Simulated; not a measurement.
Values are calculated unless marked as measured or tabulated.
All-electron atom: the californium ion Cf3+ in [Rn] 5f9 (the NIST ground configuration). Level of theory: Dirac Kohn-Sham, PBE, spin-unpolarised, spherical densities, finite nucleus; open shells are shared between the two j in proportion to 2j + 1; Fermi nuclear charge, rms radius 5.84 fm (estimated from 0.836 A^(1/3) + 0.57 fm) (a radial shooting solver on a logarithmic mesh with Libxc functionals).

X-ray form factor f0, the Fourier transform of the density (f0(0) = 95):

sin(theta)/lambda (1/angstrom)  f0 (electrons)
0.05                                    94.106
0.1                                     91.579
0.15                                    87.824
0.2                                     83.352
0.25                                    78.637
0.3                                     74.025
0.4                                     65.788
0.5                                     59.055
0.6                                     53.528
0.8                                     44.875
1                                       38.361
1.25                                    32.104
1.5                                     27.085
2                                       19.679

The run behind this took 0.24 s of wall time on one thread (processor not recorded).
